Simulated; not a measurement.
Neutral moscovium, configuration [Rn] 5f14 6d10 7s1.5 7p3.5 (fractional occupations, a model configuration). All-electron calculation, scalar-relativistic Kohn-Sham, OLYP, spin-polarised, spherical densities, point nucleus; open shells are filled with parallel spins first (spin-orbit coupling, left out, can overturn this in heavy ions). Program: a radial shooting solver on a logarithmic mesh with Libxc functionals.

Normalised radial functions P(r) = r R(r), r in bohr:

```
   r/bohr * 7s down, o 7p up (the largest magnitude, 0.847, reaches the edge; | marks zero, & curves that meet)
   0.0026                             o  *
 0.003581                             o  *
 0.004971                             |o*
 0.006845                             |&
 0.009502                             *o
  0.01309                           * | o
  0.01817                          *  | o
  0.02502                         *   | o
  0.03473                           * |o
  0.04782                            o| *
  0.06639                          o  |    *
  0.09143                          o  |   *
   0.1269                          *  o
   0.1748                      *      |   o
   0.2426                             |*o
   0.3341                         o   |         *
   0.4638                        o    |*
   0.6388                *            |   o
   0.8867                     *       |         o
    1.221                             | o           *
    1.695                 o           |                          *
    2.334         o                   |                     *
    3.241          o                  |         *
    4.463                  o          |  *
    6.195                        o    *
    8.532                            o*
    11.84                             &
```

7s down: eigenvalue -18.602 eV, 6 radial nodes at r = 0.00924, 0.0417, 0.110, 0.237, 0.477, 1.00 bohr, <r> = 2.00 bohr, 90 % of the charge inside 2.87 bohr. 7p up: eigenvalue -4.977 eV, 5 radial nodes at r = 0.0436, 0.123, 0.273, 0.568, 1.29 bohr, <r> = 3.13 bohr, 90 % of the charge inside 4.66 bohr.

Timing: the calculation behind this took 0.6 s (wall time) on one thread of Arm Neoverse N1. The host was shared, so the time is rough.
